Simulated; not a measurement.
## Nudged elastic band run: BClF2H2O

input.yaml

```yaml
crystal:
  periodic: [false, false, false]
  atoms:
    - { symbol: B, position_ang: [0.044044, -0.670737, 0.254282] }
    - { symbol: Cl, position_ang: [1.842952, -0.662004, -0.126593] }
    - { symbol: F, position_ang: [-0.741555, -1.250223, -0.682227] }
    - { symbol: F, position_ang: [-0.277195, -0.898628, 1.532611] }
    - { symbol: H, position_ang: [0.467841, 1.433356, -0.265688] }
    - { symbol: O, position_ang: [-0.357609, 1.001097, 0.017375] }
    - { symbol: H, position_ang: [-0.978477, 1.047239, -0.72986] }
basis:
  gaussian: { orbitals: def2-SVP }
hamiltonian:
  xc: b3lyp
neb:
  order_check: false
  images: 9
  f_tol: 0.03
  max_iterations: 60
  final_atoms:
    - { symbol: B, position_ang: [-0.9598003, -0.73865966, 0.32517162] }
    - { symbol: Cl, position_ang: [2.85802523, 1.36611131, -0.2189105] }
    - { symbol: F, position_ang: [-2.18453567, -1.03512765, -0.0846822] }
    - { symbol: F, position_ang: [-0.42916613, -1.42486795, 1.31520038] }
    - { symbol: H, position_ang: [1.66290666, 0.87028225, -0.11474978] }
    - { symbol: O, position_ang: [-0.24303422, 0.25434469, -0.25196965] }
    - { symbol: H, position_ang: [-0.70439458, 0.70801701, -0.97015986] }
  initial_path:
    images:
      - { positions_ang: [[0.044044, -0.670737, 0.254282], [1.842952, -0.662004, -0.126593], [-0.741555, -1.250223, -0.682227], [-0.277195, -0.898628, 1.532611], [0.467841, 1.433356, -0.265688], [-0.357609, 1.001097, 0.017375], [-0.978477, 1.047239, -0.72986]] }
      - { positions_ang: [[8.043e-05, -0.6682, 0.26362264], [1.85300933, -0.58420397, -0.14700137], [-0.74943618, -1.27160293, -0.67188615], [-0.28158874, -0.91442393, 1.53785659], [0.53058373, 1.36350562, -0.26105151], [-0.37811603, 1.00952682, 0.01975864], [-0.97453154, 1.06549839, -0.74139883]] }
      - { positions_ang: [[-0.04388313, -0.665663, 0.27296327], [1.86306666, -0.50640394, -0.16740975], [-0.75731737, -1.29298285, -0.6615453], [-0.28598249, -0.93021986, 1.54310217], [0.59332647, 1.29365525, -0.25641503], [-0.39862306, 1.01795663, 0.02214229], [-0.97058608, 1.08375778, -0.75293766]] }
      - { positions_ang: [[-0.0878467, -0.663126, 0.28230391], [1.873124, -0.42860391, -0.18781812], [-0.76519855, -1.31436278, -0.65120445], [-0.29037623, -0.94601579, 1.54834776], [0.6560692, 1.22380487, -0.25177854], [-0.41913009, 1.02638645, 0.02452593], [-0.96664062, 1.10201717, -0.76447648]] }
      - { positions_ang: [[-0.13181027, -0.66058901, 0.29164455], [1.88318133, -0.35080389, -0.20822649], [-0.77307974, -1.3357427, -0.6408636], [-0.29476997, -0.96181172, 1.55359334], [0.71881193, 1.1539545, -0.24714205], [-0.43963712, 1.03481626, 0.02690957], [-0.96269516, 1.12027656, -0.77601531]] }
      - { positions_ang: [[-0.17577384, -0.65805201, 0.30098518], [1.89323866, -0.27300386, -0.22863486], [-0.78096092, -1.35712263, -0.63052275], [-0.29916372, -0.97760765, 1.55883893], [0.78155466, 1.08410412, -0.24250557], [-0.46014415, 1.04324608, 0.02929322], [-0.9587497, 1.13853595, -0.78755414]] }
      - { positions_ang: [[-0.33257913, -0.67417354, 0.30582247], [2.08619598, 0.05481918, -0.22668999], [-1.06167587, -1.29272363, -0.52135464], [-0.3251642, -1.06705971, 1.51011122], [0.95782506, 1.04133974, -0.21695441], [-0.41672216, 0.8854658, -0.02695936], [-0.90787868, 1.05243216, -0.82407528]] }
      - { positions_ang: [[-0.48938442, -0.69029507, 0.31065976], [2.27915329, 0.38264221, -0.22474512], [-1.34239082, -1.22832464, -0.41218653], [-0.35116468, -1.15651177, 1.46138351], [1.13409546, 0.99857537, -0.19140325], [-0.37330018, 0.72768552, -0.08321193], [-0.85700765, 0.96632837, -0.86059643]] }
      - { positions_ang: [[-0.64618971, -0.7064166, 0.31549704], [2.47211061, 0.71046525, -0.22280025], [-1.62310577, -1.16392564, -0.30301842], [-0.37716517, -1.24596383, 1.4126558], [1.31036586, 0.955811, -0.1658521], [-0.32987819, 0.56990524, -0.13946451], [-0.80613663, 0.88022458, -0.89711757]] }
      - { positions_ang: [[-0.802995, -0.72253813, 0.32033433], [2.66506792, 1.03828828, -0.22085538], [-1.90382072, -1.09952664, -0.19385031], [-0.40316565, -1.33541589, 1.36392809], [1.48663626, 0.91304662, -0.14030094], [-0.2864562, 0.41212496, -0.19571708], [-0.7552656, 0.79412079, -0.93363871]] }
      - { positions_ang: [[-0.9598003, -0.73865966, 0.32517162], [2.85802523, 1.36611131, -0.2189105], [-2.18453567, -1.03512765, -0.0846822], [-0.42916613, -1.42486795, 1.31520038], [1.66290666, 0.87028225, -0.11474978], [-0.24303422, 0.25434469, -0.25196965], [-0.70439458, 0.70801701, -0.97015986]] }
```

Launched with:

```bash
$ dft run input.yaml --threads 2 --pin off --max-ram 3072MiB --backend cpu --events-out ev --progress --plain --runs-dir out
```

Output, in part (warnings, iteration lines, the closing report on the highest movable image, with atoms numbered from 0):

```
NEB end point (image 0): max|allowed force component| = 8.176e-3 eV/Å (the criterion of neb.relax_end_points is 1.000e-2)
NEB end point (image 10): max|allowed force component| = 2.752e-2 eV/Å (the criterion of neb.relax_end_points is 1.000e-2)
NEB iter   1: max|band force component| = 6.283e0 eV/Å  barrier→ = 1.3167 eV  barrier← = 1.6157 eV  Δτ_max = 0.1954 Å  (280 SCF iters)
NEB iter   2: max|band force component| = 2.605e0 eV/Å  barrier→ = 0.8892 eV  barrier← = 1.1882 eV  Δτ_max = 0.2000 Å  (290 SCF iters)
NEB iter   3: max|band force component| = 5.330e0 eV/Å  barrier→ = 1.0818 eV  barrier← = 1.3808 eV  Δτ_max = 0.1002 Å  (289 SCF iters)
NEB iter   4: max|band force component| = 2.452e0 eV/Å  barrier→ = 0.8836 eV  barrier← = 1.1825 eV  Δτ_max = 0.1972 Å  (263 SCF iters)
NEB iter   5: max|band force component| = 2.403e0 eV/Å  barrier→ = 0.8598 eV  barrier← = 1.1587 eV  Δτ_max = 0.1978 Å  (274 SCF iters)
NEB iter   6: max|band force component| = 1.636e0 eV/Å  barrier→ = 0.7181 eV  barrier← = 1.0171 eV  Δτ_max = 0.0846 Å  (257 SCF iters)
NEB iter   7: max|band force component| = 1.872e0 eV/Å  barrier→ = 0.6551 eV  barrier← = 0.9541 eV  Δτ_max = 0.0422 Å  (258 SCF iters)
NEB iter   8: max|band force component| = 1.201e0 eV/Å  barrier→ = 0.6182 eV  barrier← = 0.9171 eV  Δτ_max = 0.0847 Å  (262 SCF iters)
NEB iter   9: max|band force component| = 5.616e-1 eV/Å  barrier→ = 0.6444 eV  barrier← = 0.9434 eV  Δτ_max = 0.1130 Å  (255 SCF iters)
NEB iter  10: max|band force component| = 5.125e-1 eV/Å  barrier→ = 0.6611 eV  barrier← = 0.9600 eV  Δτ_max = 0.0611 Å  (263 SCF iters)
NEB iter  11: max|band force component| = 3.292e-1 eV/Å  barrier→ = 0.6597 eV  barrier← = 0.9586 eV  CI = image 2  Δτ_max = 0.0457 Å  (247 SCF iters)
NEB iter  12: max|band force component| = 1.446e-1 eV/Å  barrier→ = 0.6599 eV  barrier← = 0.9588 eV  CI = image 2  Δτ_max = 0.0301 Å  (259 SCF iters)
NEB iter  13: max|band force component| = 1.885e-1 eV/Å  barrier→ = 0.6595 eV  barrier← = 0.9584 eV  CI = image 2  Δτ_max = 0.0152 Å  (250 SCF iters)
NEB iter  14: max|band force component| = 4.266e-2 eV/Å  barrier→ = 0.6593 eV  barrier← = 0.9583 eV  CI = image 2  Δτ_max = 0.0060 Å  (205 SCF iters)
NEB iter  15: max|band force component| = 2.629e-2 eV/Å  barrier→ = 0.6593 eV  barrier← = 0.9582 eV  CI = image 2  Δτ_max = 0.0000 Å  (435 SCF iters)
Total energy: -20706.62305773 eV, -760.9543619182 hartree
Atom 0 at    -0.254437    -0.531454     0.277862 Å, force     0.002272    -0.015462    -0.005059 eV/Å
Atom 1 at     1.895918    -0.194328    -0.233411 Å, force    -0.002671     0.000926     0.000184 eV/Å
Atom 2 at    -0.787876    -1.306414    -0.661869 Å, force     0.001423     0.000538    -0.001727 eV/Å
Atom 3 at    -0.284484    -0.902059     1.544794 Å, force     0.001912     0.004661     0.004304 eV/Å
Atom 4 at     0.786328     0.907657    -0.204956 Å, force    -0.003036    -0.004304    -0.003080 eV/Å
Atom 5 at    -0.417919     0.928296     0.040383 Å, force    -0.006207     0.012265     0.008696 eV/Å
Atom 6 at    -0.937530     1.098401    -0.762904 Å, force     0.006307     0.001376    -0.003318 eV/Å
Dipole moment:    -0.368879     0.508594    -0.339496 e Å
```

The forces met the threshold. A vibrational analysis at the climbing image gives one clearly imaginary mode, 1034i cm⁻¹: a first-order saddle point. The orbitals stay closed-shell, which can raise the energy where a bond breaks towards radicals; this wasn't checked here.

Final band (atoms are numbered from 1 in the order of the input):

```
image  path coordinate (Å)  energy (kJ/mol)  B1–Cl2 (Å)  H5–O6 (Å)  Cl2–H5 (Å)
    0                 0.00              0.0        1.84       0.97        2.51
    1                 0.44             17.7        1.94       1.01        1.98
    2                 0.89             63.6        2.24       1.23        1.56
    3                 1.32             10.2        2.60       1.65        1.34
    4                 1.75            -20.7        3.01       1.99        1.30
    5                 2.18            -26.7        3.36       2.14        1.30
    6                 2.61            -27.8        3.63       2.09        1.30
    7                 3.04            -28.1        3.86       2.03        1.30
    8                 3.47            -28.3        4.07       2.01        1.30
    9                 3.90            -28.6        4.26       2.00        1.30
   10                 4.33            -28.8        4.39       2.01        1.30
```

The run took 3.6 min on 2 threads of Arm Neoverse V1 (shared host), peak memory 0.16 GiB.
